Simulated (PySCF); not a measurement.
**Computed structure and properties of Pr(CN)3**

System: Pr(CN)3 (singlet in the valence; each metal's 4f electrons, 2 of them, lie in its core potential, out of spins and levels); start: template (D3h). Method: PySCF 2.14.0, RKS PBE0, Pr lcecp-1-SVP with ECP48, C def2-SVP, N def2-SVP; non-relativistic Hamiltonian with scalar-relativistic core potentials where named; density fitting; no spin-orbit coupling.

Input of the relaxation:

```python
mol = gto.M(atom='''
Pr    -0.00000     0.00000    -0.00000
C      2.52221    -0.00001    -0.00000
N      3.69224    -0.00001    -0.00000
C     -1.26110     2.18430     0.00000
N     -1.84611     3.19757     0.00000
C     -1.26111    -2.18429    -0.00000
N     -1.84612    -3.19757    -0.00000''',
    basis={'Pr': 'lcecp-1-SVP', 'C': 'def2-SVP', 'N': 'def2-SVP'},
    ecp={'Pr': 'lcecp-1-SVP'},
    charge=0, spin=0)
mf = dft.RKS(mol, xc='PBE0')
mf.grids.atom_grid = (50, 194)  # f atoms: unpruned, at least (60, 302)
mf = mf.density_fit()  # fitting sets: Pr AutoAux, C def2-universal-JKFIT, N def2-universal-JKFIT
mf.conv_tol = 1e-08; mf.max_cycle = 55
mf.kernel(dm0)  # dm0: converged density of the start geometry
# quasi-Newton relaxation in Cartesian coordinates to a largest gradient under 0.00045 Eh/bohr, steps kept in the point group
```

Run from Python with OMP_NUM_THREADS=2; the lines above give its settings. Where DIIS fails, smearing, a level shift and second-order steps follow.
It took 25 s on 2 threads of Intel(R) Xeon(R) 6975P-C (Granite Rapids), on a shared host, from the converged density of the start.

Course of the relaxation:

```json
{"step": "0", "energy above end (eV)": "0.0949", "largest force component within the symmetry (eV/Å)": "0.384"}
{"step": "1", "energy above end (eV)": "0.0318", "largest force component within the symmetry (eV/Å)": "0.573"}
{"step": "2", "energy above end (eV)": "0.0071", "largest force component within the symmetry (eV/Å)": "0.749"}
{"step": "3", "energy above end (eV)": "0.0004", "largest force component within the symmetry (eV/Å)": "0.178"}
{"step": "4", "energy above end (eV)": "0.0000", "largest force component within the symmetry (eV/Å)": "0.017"}
{"step": "5", "energy above end (eV)": "0.0000", "largest force component within the symmetry (eV/Å)": "0.002"}
```

Relaxed geometry (D3h):

```xyz
7

Pr    0.0000    0.0000    0.0000
C     2.4430    0.0000    0.0000
N     3.6100    0.0000    0.0000
C    -1.2215    2.1157    0.0000
N    -1.8050    3.1264    0.0000
C    -1.2215   -2.1157    0.0000
N    -1.8050   -3.1264    0.0000
```

```json
{"contact": "Pr1–C2 (CN)", "Å": "2.443"}
{"contact": "Pr1–C4 (CN)", "Å": "2.443"}
{"contact": "Pr1–C6 (CN)", "Å": "2.443"}
```

On the finer grid (75, 302):

```
HOMO                                                          : -9.62 eV
LUMO                                                          : -3.68 eV
Dipole about the centre of mass                               : 0.00 D
Set of Mulliken populations of Pr1 outside the core potential : s 2.20, p 6.18, d 1.10, f 0.05
D3(BJ) dispersion energy (not in the energies)                : -0.157 eV
```

```csv
atom,Mulliken (e),Löwdin (e),spin (e)
Pr1,1.47,0.96,0.00
C2,-0.39,-0.29,0.00
N3,-0.10,-0.03,0.00
C4,-0.39,-0.29,0.00
N5,-0.10,-0.03,0.00
C6,-0.39,-0.29,0.00
N7,-0.10,-0.03,0.00
```

The 4f levels lie in the core potential and are missing. Their spin isn't counted.

On the grid (50, 194), as all that follows. Harmonic modes: 1 unstable but soft, so probably a saddle point, though modes this soft are near the noise (counted below −25 cm⁻¹); lowest -32 cm⁻¹ (negative: unstable), highest 2279 cm⁻¹, zero-point energy 0.550 eV.

Taking off one CN (charge -1, singlet; the rest: singlet) in vacuum, both parts rigid, costs 8.52 eV; the small basis without counterpoise inflates it. Most of it is the attraction of opposite charges; other ways to part are cheaper, and one spin state was tried for the rest.

Rigid scan of CN along the line from its metal:

```
distance to C2 (Å)  energy (eV)
              2.14        0.634
              2.24        0.250
              2.34        0.056
              2.44        0.000
              2.54        0.044
              2.64        0.159
              2.84        0.518
              3.14        1.192
              3.54        2.086
              4.04        3.021
```

One start shape was tried, so this needn't be the lowest isomer.

An lcecp potential fixes the number of 4f electrons, so in runs with it no electron can move into or out of that shell.
